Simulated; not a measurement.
Np IV, configuration [Rn] 5f2.5 6d1.5 (fractional occupations, a model configuration).

Calculated with a radial shooting solver on a logarithmic mesh with Libxc functionals: scalar-relativistic Kohn-Sham, PBE, spin-unpolarised, spherical densities, point nucleus.

Energy parts (Ry):
part                        energy
total                  -57531.2093
kinetic                 68079.8229
electron-nucleus      -145810.6614
Hartree                 21159.8345
exchange-correlation     -960.2053

Orbitals (lengths in bohr, moments of r in powers of bohr; r(max) is where P^2 peaks):
orbital  occ.  eigenvalue (Ry)    r(max)   <1/r>      <r^2>
1s          2        -8765.520  0.007952   125.5  0.0002532
2s          2        -1647.627   0.04745   29.57   0.003780
2p          6        -1362.872   0.04071   24.49   0.003405
3s          2        -419.2895    0.1344   10.88    0.02422
3p          6        -340.5071    0.1376   9.458    0.02611
3d         10        -273.5888    0.1125   8.764    0.02177
4s          2        -109.3353    0.2992   4.750     0.1116
4p          6        -83.62721    0.3205   4.163     0.1307
4d         10        -58.23902    0.3234   3.761     0.1425
4f         14        -31.47692    0.2804   3.419     0.1410
5s          2        -26.25193    0.6201   2.151     0.4748
5p          6        -18.25169    0.6896   1.853     0.6042
5d         10         -9.93469    0.7771   1.545     0.8322
5f        2.5         -2.40336    0.9952   1.031      1.930
6s          2         -5.72489     1.304  0.9386      2.209
6p          6         -3.70872     1.544  0.7598      3.238
6d        1.5         -1.81548     2.068  0.5303      6.460

The highest occupied level is 6d at -24.701 eV. The density falls to 0.001 e/bohr^3 at r = 3.85 bohr.

Cost: the calculation behind this took 0.2 s of wall time on one thread of Arm Neoverse V2. The host was shared with other jobs, which can slow a run.
